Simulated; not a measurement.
RuCp(CO)2Et (C₉H₁₀O₂Ru). Total charge 0; triplet. Geometry PBE-D4/def2-SVP; atoms count from 1.

Cartesian coordinates in Å:
```
Ru 0.5359 -0.3498 -0.0695
C -1.4902 0.4539 -1.0447
C -1.6947 -0.9660 -0.9532
C -0.7461 -1.6057 -1.8037
C 0.0886 -0.5922 -2.3733
C -0.4125 0.6918 -1.9522
H -2.0841 1.2211 -0.5332
H -2.4563 -1.4669 -0.3427
H -0.6095 -2.6876 -1.9185
H 0.9121 -0.7576 -3.0787
H -0.0208 1.6694 -2.2575
C 2.3482 -0.0846 -0.0780
O 3.4991 0.1149 -0.1038
C 0.8327 -2.0566 0.9344
O 1.1904 -2.5040 1.9607
C 0.4813 1.4073 1.1351
C -0.2967 0.9581 2.3675
H -0.0443 2.2084 0.5778
H 1.4830 1.7915 1.4077
H -0.4372 1.8126 3.0719
H -1.3114 0.5789 2.1215
H 0.2323 0.1633 2.9326
```

In the def2 sets Ru takes a core potential; there is no spin–orbit coupling. Single mean-field runs in def2-TZVP are fitted with def2-universal-jkfit. At PBE0-D4/def2-TZVP a singlet of charge 0 lies 2.43 eV below the triplet, each at its own geometry.

Q: Estimate the Mulliken populations from the PBE0/def2-TZVP orbitals of the program.

A: 
```csv
atom,charge (e),spin (α − β),d electrons
Ru1,0.50,1.21,6.56
C2,-0.18,0.02,–
C3,-0.14,0.08,–
C4,-0.14,0.13,–
C5,-0.16,-0.01,–
C6,-0.17,0.11,–
H7,0.15,0.00,–
H8,0.15,-0.01,–
H9,0.14,0.00,–
H10,0.15,0.00,–
H11,0.15,-0.01,–
C12,0.00,-0.05,–
O13,-0.16,-0.02,–
C14,-0.07,0.31,–
O15,-0.14,0.15,–
C16,-0.36,0.05,–
C17,-0.38,-0.01,–
H18,0.11,0.01,–
H19,0.12,0.00,–
H20,0.13,0.03,–
H21,0.13,0.00,–
H22,0.15,0.00,–
```
Mulliken values depend strongly on the basis.

Q: Where does the spin sit?

A: Summed by element: Ru 1.21, C 0.64, H 0.02, O 0.13, of 2 unpaired in all. Largest on single atoms: Ru1 1.21, C14 0.31, O15 0.15.

Q: And the Mayer bond orders between heavy atoms (over 0.3)?

A: Ru1–C2 0.31 (2.39 Å); Ru1–C5 0.37 (2.36 Å); Ru1–C6 0.32 (2.35 Å); Ru1–C12 1.23 (1.83 Å); Ru1–C14 0.96 (2.00 Å); Ru1–C16 0.86 (2.13 Å); C2–C3 1.25 (1.44 Å); C2–C6 1.28 (1.43 Å); C3–C4 1.30 (1.43 Å); C4–C5 1.30 (1.43 Å); C5–C6 1.22 (1.44 Å); C12–O13 2.19 (1.17 Å); C14–O15 2.17 (1.18 Å); C16–C17 0.99 (1.53 Å).
